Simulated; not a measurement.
Exchange energies: the exact (Fock) value of the Kohn-Sham orbitals and density-functional approximations, as 100 (|E| - |E exact|)/|E exact|, negative where the magnitude is too small. Species: Ca [Ar] 4s2; Xe31+ [Ar] 3d5; Ac2+ [Rn] 7s1; Rb4+ [Ar] 3d10 4s2 4p3; Es19+ [Hg]. Calculated with a radial shooting solver on a logarithmic mesh with Libxc functionals: non-relativistic Kohn-Sham, PBE, spin-polarised, spherical densities, point nucleus. Every spin shell is full or empty, so the densities are truly spherical. Functionals are evaluated on that one density, not self-consistently.

| functional | Ca | Xe31+ | Ac2+ | Rb4+ | Es19+ |
|---|---|---|---|---|---|
| exact (hartree) | -35.1892 | -134.600 | -408.069 | -96.4884 | -470.474 |
| LDA | -7.36 | -5.95 | -3.67 | -5.52 | -3.59 |
| PBE | -0.48 | -0.61 | -0.38 | -0.41 | -0.37 |
| PBEsol | -3.25 | -2.76 | -1.77 | -2.51 | -1.72 |
| revPBE | -0.15 | -0.34 | -0.30 | -0.22 | -0.29 |
| RPBE | -0.02 | -0.27 | -0.27 | -0.15 | -0.26 |
| PW86 | +0.45 | -0.18 | -0.46 | +0.02 | -0.48 |
| OPTX | +0.16 | +0.88 | +1.96 | +0.93 | +2.08 |
| WC | -1.42 | -1.21 | -0.63 | -0.97 | -0.63 |
| AM05 | -6.54 | -5.34 | -3.50 | -5.06 | -3.40 |
| B86b | +0.11 | -0.12 | -0.05 | +0.06 | -0.05 |
| APBE | +0.59 | +0.23 | +0.19 | +0.42 | +0.17 |
| TPSS | +0.17 | -0.26 | -0.49 | -0.11 | -0.50 |
| SCAN | +0.27 | +0.14 | 0.00 | +0.25 | -0.03 |
| MS2 | +0.01 | -0.55 | -0.71 | -0.44 | -0.71 |
| Tao-Mo | -0.23 | -0.79 | -0.87 | -0.68 | -0.87 |

Cost: 5 timed runs behind this took 0.21 to 0.45 s of wall time each (median 0.26 s), on one thread (processor not recorded).
